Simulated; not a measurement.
One change: `[CH3][Ga]([Cl])[I]` becomes `[CH3][Ga]([NH2])[Cl]`.

PBE0-D4/def2-TZVP geometries, multiplicity 1. Each molecule was computed in one conformer, which needn't be the lowest.

Elements past krypton have def2 core potentials. Scalar relativity is left out up to krypton. Spin–orbit coupling is left out; it splits and shifts lone-pair levels of the heavy atoms by tenths of an eV.

| property | `[CH3][Ga]([Cl])[I]` |
| --- | --- |
| HOMO–LUMO gap (B3LYP/def2-TZVPP) / eV | 5.82 |
| LUMO energy (ωB97M-V/def2-TZVPP) / eV | 0.31 |
| size of the dipole moment (PBE/def2-TZVPP) / D | 2.39 |
| HOMO energy (PBE/def2-TZVPP) / eV | -6.58 |
| size of the dipole moment (B3LYP/def2-TZVPP) / D | 2.44 |
| HOMO energy (ωB97M-V/def2-TZVPP) / eV | -9.85 |

(1) Give the same properties after the change, and the shifts. (Best estimate.)

## Answers

(1) Computed: 
| property | `[CH3][Ga]([NH2])[Cl]` | shift |
| --- | --- | --- |
| HOMO–LUMO gap (B3LYP/def2-TZVPP) / eV | 6.86 | 1.04 |
| LUMO energy (ωB97M-V/def2-TZVPP) / eV | 1.55 | 1.24 |
| size of the dipole moment (PBE/def2-TZVPP) / D | 2.84 | 0.45 |
| HOMO energy (PBE/def2-TZVPP) / eV | -6.14 | 0.44 |
| size of the dipole moment (B3LYP/def2-TZVPP) / D | 2.87 | 0.43 |
| HOMO energy (ωB97M-V/def2-TZVPP) / eV | -9.91 | -0.06 |

With PBE0 the HOMO rises by 0.21 eV and the LUMO rises by 1.27 eV, so the gap widens by about 1.06 eV. PBE moves the HOMO by 0.44 eV and ωB97M-V by -0.06 eV. Dipoles are sizes alone; their direction can turn.

B3LYP here is the variant with VWN-RPA as its local correlation; programs differ in this.

Positive LUMOs are unbound, so they and the gaps depend on the basis.

Wall-clock times of runs on species here (7 to 9 atoms): PBE0-D4/def2-TZVPP single point (2 runs), 1.9 to 11 s each; B97M-V/def2-TZVPP single point (2 runs), 6 to 23 s each; wB97M-V/def2-TZVPP single point (2 runs), 7.5 to 26 s each; PBE0-D4/def2-TZVP relaxation (2 runs), 15 to 43 s each; PBE0-D4/def2-TZVP vibrational analysis (2 runs), 87 s to 4.1 min each. They ran on 2 to 4 threads of Arm Neoverse V2 (where recorded). Some hosts were shared, so the times are rough. The program was a development build.
